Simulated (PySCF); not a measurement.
Intended: CH3Cl3Si, charge +1, doublet, geometry from GFN2-xTB (a state made from the parent by changing its charge; the spin is typed, not shown lowest), MP2/STO-3G (PySCF).

Here is a job for PySCF.
```python
from pyscf import gto, scf, mp

mol = gto.Mole()
mol.atom = '''
    C    -2.00424668   -0.41392756    0.05397322
    Si   -0.02869839   -0.00592694    0.00077283
    Cl    0.61613008   -1.24640386   -1.42202929
    Cl   -0.01476030    1.93265254   -0.46898025
    Cl    0.54014561   -0.45049691    1.86026918
    H    -2.11676567   -1.46265474    0.30566865
    H    -2.45099666    0.22153514    0.81057179
    H    -2.41074186   -0.20011778   -0.92831332
'''
mol.basis = 'sto-3g'
mol.spin = 1
mol.verbose = 3
mol.build()

mf = scf.UHF(mol)
mf.kernel()

pt = mp.MP2(mf)
pt.kernel()
print('E(MP2) = %.10f' % pt.e_tot)
mf.analyze()
```

The log (banner, timings and long lists left out):

```
Traceback (most recent call last):
  File "input.py", line 17, in <module>
  File "site-packages/pyscf/gto/mole.py", line 2604, in build
  File "site-packages/pyscf/gto/mole.py", line 2392, in nelec
RuntimeError: Electron number 74 and spin 1 are not consistent
Note mol.spin = 2S = Nalpha - Nbeta, not 2S+1
```

**Question.** Find the mistake and give the fix.

**Answer.** The charge was left out. The run stops with an error: `RuntimeError: Electron number 74 and spin 1 are not consistent`. Mend: charge=1.
```diff
 mol.basis = 'sto-3g'
+mol.charge = 1
 mol.spin = 1
```
The mended run converges to -1688.41851 Eh.
